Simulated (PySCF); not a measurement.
## Peak assignment

Structure with atom numbers: `[Cl:1][Si@@H:2]1[CH2:3][O:4][CH2:5][CH2:6][O:7]1`; H(Xn) means a hydrogen on atom n. Ha(C3), Ha(C5), Ha(C6) are cis to Cl1 on the ring; Hb(C3), Hb(C5), Hb(C6) are trans to Cl1 on the ring.

[PySCF: coordinates at the GFN2-xTB level; PBE0/pcSseg-1 with gauge-including orbitals; isolated molecule; a single conformation; non-relativistic]

References, each an isolated molecule treated in the same way: 13C (σref 186.93), 1H (σref 31.72) against TMS.

Problem. Assign these signals to the numbered atoms. 13C{1H} NMR (computed): δ 73.5 (CH2), 68.5 (CH2), 67.8 (CH2).

Solution. 
```tsv
δ (ppm)	atoms	environment	reason
73.5	C5	sp3 CH2 bonded to O	the inductive effect lowers its shielding
68.5	C3	sp3 CH2 bonded to O and Si	deshielded by the electronegative neighbour
67.8	C6	sp3 CH2 bonded to O	deshielded by the electronegative neighbour
```

C3 and C6 lie closer than the usual error of such a calculation, so a measured spectrum could show them in the other order.

Problem. Assign these signals to the numbered atoms. 1H NMR (400 MHz, computed): δ 5.12 (m, 1H), 4.49 (m, 1H), 3.96 (m, 1H), 3.92 (m, 1H), 3.78 (m, 1H), 3.72 (m, 1H), 3.40 (m, 1H).

Solution. 
| δ (ppm) | atoms | environment | reason |
| --- | --- | --- | --- |
| 5.12 | H(Si2) | hydrogen on a silicon bonded to C, Cl, O, in a 6-membered ring | – |
| 4.49 | Ha(C6) | hydrogen on an sp3 CH2 bonded to O | its carbon carries O, which withdraws density |
| 3.96 | Ha(C3) | hydrogen on an sp3 CH2 bonded to O and Si | its carbon carries O, which withdraws density |
| 3.92 | Hb(C6) | hydrogen on an sp3 CH2 bonded to O | its carbon carries O, hence the downfield position |
| 3.78 | Ha(C5) | hydrogen on an sp3 CH2 bonded to O | – |
| 3.72 | Hb(C3) | hydrogen on an sp3 CH2 bonded to O and Si | its carbon carries O, an electronegative neighbour |
| 3.40 | Hb(C5) | hydrogen on an sp3 CH2 bonded to O | its carbon carries O, an electronegative neighbour |

Ha(C3) and Hb(C6); Ha(C5) and Hb(C3) lie closer than the usual error of such a calculation, so a measured spectrum could show them in the other order.

Shifts are as computed. Against solution values, carbons near 30 ppm lie about +3 ppm off and those near 130 ppm about +5 ppm. Of 1211 compounds with measured shifts, 218 miss one by over three times the rms of a fit or turn the order of signals round; such compounds aren't used in these exercises. Multiplicities follow the n + 1 count of equivalent neighbours, as no J values were calculated; m marks all less simple cases, F and P coupling included.

Cost: the PBE0/pcSseg-1 NMR shielding run behind this (14 atoms in its input) took 17 s of wall time on one thread of Intel Xeon 6975P-C, with a peak memory of 0.75 GiB. The host was shared, so the time is rough.
